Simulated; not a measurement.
`C=C[SiH2][S][AlH2]` + HI → `C=C[SiH2]I` + `[AlH2][SH]`  (ligand exchange at the Si–S bond)

Calculated with an electronic-structure code (gas phase, PBE0-D4/def2-TZVP geometries, no zero-point term in ΔE). CBS: MP2 limit from def2 TZ/QZ plus the TZ coupled-cluster correction, frozen cores. This one scheme is used for every species. DFT in def2-TZVPP. B3LYP here is the variant with VWN-RPA as its local correlation; programs differ in this. def2 core potentials past Kr. For I outer-core shells are correlated without core-valence functions, which leaves a few kJ/mol of doubt a bond. One conformer a species, not always the lowest.

CCSD(T)/CBS gives -24.5 kJ/mol.

Problem. Another level gave -20.1 kJ/mol. Which?
A. CCSD(T)/def2-TZVPP
B. B3LYP/def2-TZVPP
C. PBE/def2-TZVPP
D. HF/def2-TZVPP

Solution. A. CCSD(T)/def2-TZVPP -20.1, PBE -25.8, HF/def2-TZVPP -35.9, B3LYP -30.2 kJ/mol.

Largest T1 diagnostic among the species: 0.012.

In def2-TZVPP, CCSD(T) changes the Hartree–Fock value by +15.9 kJ/mol (the triples alone add +2.4 kJ/mol) and MP2 changes it by +12.7 kJ/mol. The D4 term adds +9.0 kJ/mol with B3LYP and +5.1 kJ/mol with PBE0; it sums over pairs of atoms, weighted by their polarisabilities, and B3LYP, whose exchange is more repulsive, gets the larger term.

CCSD(T)/CBS has its own doubt, a few kJ/mol and more with outer-core shells, so smaller differences from it don't rank the levels.

Wall-clock times of runs on species here (2 to 12 atoms): PBE0-D4/def2-TZVPP single point (4 runs), 0.35 to 4.4 s each; PBE0-D4/def2-TZVP relaxation (4 runs), 2 to 72 s each; PBE0-D4/def2-TZVP vibrational analysis (3 runs), 3.6 s to 1.8 min each; CCSD(T)/def2-TZVPP single point (4 runs), 0.8 s to 2.9 min each. They ran on 2 to 4 threads of Arm Neoverse V1 (where recorded). Some hosts were shared with other jobs. The program was a development build.
